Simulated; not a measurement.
Values are calculated unless marked as measured or tabulated.
Kinetic energies: the exact non-interacting value of the Kohn-Sham orbitals and orbital-free approximations, as 100 (|E| - |E exact|)/|E exact|, negative where the magnitude is too small. Species: Rg [Rn] 5f14 6d10 7s1; Cr [Ar] 3d5 4s1; Te34+ [Ar]. Code: a radial shooting solver on a logarithmic mesh with Libxc functionals. Model: non-relativistic Kohn-Sham, r2SCAN, spin-polarised, spherical densities, point nucleus; meta-GGA in the generalised Kohn-Sham scheme. Every spin shell is full or empty, so the densities are truly spherical. Functionals are evaluated on that one density, not self-consistently.

| functional | Rg | Cr | Te34+ |
|---|---|---|---|
| exact (hartree) | 40075.5 | 1043.58 | 5731.07 |
| Thomas-Fermi | -4.14 | -6.68 | -6.71 |
| von Weizsacker | -68.30 | -46.55 | -51.54 |
| TF + vW | +27.56 | +46.77 | +41.75 |
| LC94 | +0.05 | +0.01 | -0.59 |
| revAPBEK | +0.17 | +0.39 | -0.28 |
| Perdew 92 | -0.61 | -0.73 | -1.31 |
| PG1 | +10.95 | +20.69 | +17.78 |
| DePristo-Kress | -0.19 | -0.06 | -0.65 |
| Ernzerhof | -0.44 | -0.28 | -0.87 |

Time and hardware: 3 timed runs behind this took 0.11 to 0.39 s of wall time each, on one thread (processor not recorded).
